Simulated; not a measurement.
Ca4+, 16 electrons, occupied as [Ne] 3s2 3p3 4f1 (not the ground configuration). All-electron calculation, Dirac Kohn-Sham, BLYP, spin-unpolarised, spherical densities, finite nucleus; open shells are shared between the two j in proportion to 2j + 1; Fermi nuclear charge, rms radius 3.4776 fm. Program: a radial shooting solver on a logarithmic mesh with Libxc functionals.

Normalised radial functions P(r) = r R(r) (large component), r in bohr:

```
   r/bohr * 2p3/2, o 3p1/2 (the largest magnitude, 1.69, reaches the edge; | marks zero, & curves that meet)
 0.004858                             &
 0.005566                             &
 0.006326                             &
 0.007247                             &
 0.008237                             &
 0.009437                             &
  0.01081                             &
  0.01229                             o*
  0.01408                             o*
    0.016                             o*
  0.01833                             o*
    0.021                             |&
  0.02387                             |o*
  0.02735                             |o*
  0.03108                             |o *
  0.03561                             |o  *
   0.0408                             | o *
  0.04637                             | o   *
  0.05312                             |  o   *
  0.06038                             |  o    *
  0.06917                             |   o     *
  0.07925                             |    o      *
  0.09007                             |    o        *
   0.1032                             |     o         *
   0.1173                             |      o          *
   0.1344                             |       o            *
    0.154                             |       o              *
    0.175                             |        o               *
   0.2005                             |        o                *
   0.2297                             |       o                  *
    0.261                             |      o                   *
   0.2991                             |     o                   *
   0.3399                             |   o                    *
   0.3894                             |o                    *
   0.4461                           o |                  *
   0.5071                        o    |               *
   0.5809                    o        |           *
   0.6603                 o           |        *
   0.7564               o             |     *
   0.8667             o               |   *
    0.985             o               | *
    1.128             o               |*
    1.283               o             |*
    1.469                 o           *
    1.684                    o        *
    1.913                       o     *
    2.192                         o   *
    2.491                           o *
    2.854                            o*
     3.27                            o*
    3.717                             &
    4.258                             &
     4.84                             &
    5.545                             &
    6.353                             &
     7.22                             &
    8.272                             &
    9.402                             &
    10.77                             &
```

2p3/2: eigenvalue -406.36 eV, 0 radial nodes, <r> = 0.327 bohr, 90 % of the charge inside 0.539 bohr. 3p1/2: eigenvalue -87.255 eV, 1 radial node at r = 0.412 bohr, <r> = 1.12 bohr, 90 % of the charge inside 1.69 bohr.

Timing: the calculation behind this took 0.06 s of wall time on one thread (processor not recorded).
